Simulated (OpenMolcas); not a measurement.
Pa4+ among 6 point charges of -1.5 e arranged as an octahedron (Oh).

* Program: OpenMolcas
* Method: CASSCF
* Basis: ANO-RCC-VDZP [8s7p5d3f1g]
* Scalar Hamiltonian: DKH2, point nucleus
* Active space: 1 electron in 7 orbitals (5f)
* State averaging: 2S+1 = 2 odd, 7 roots
* Spin-orbit coupling: state interaction with AMFI integrals over the reference wave functions

All point charges move together. At R = 2.5 Å the width of the lowest J multiplet is 1207 cm-1, and at R = 2.88 Å it is 600 cm-1.

Question: A third run gives 958 cm-1. What distance was it run at?

Answer: With a power law R^-n the two known points give n = -ln(600 / 1207) / ln(2.88 / 2.5) = 4.94. Then R = 2.5 × (1207 / 958)^(1/4.94) = 2.620 Å. The run was at 2.62 Å, so the estimate is off by 0 Å.

Point charges carry no covalency, so the field is a model and not that of real ligands. No measured value stands beside these numbers.

Time and hardware: 3 timed runs behind this took 1.5 to 4.9 s of wall time each, on one thread of various AMD EPYC, Arm Neoverse and Intel Xeon processors. Launch command: `OMP_NUM_THREADS=1 MOLCAS_MEM=2252 MOLCAS_PROJECT=a pymolcas a.inp > a.log`. The hosts were shared, so the times are rough.
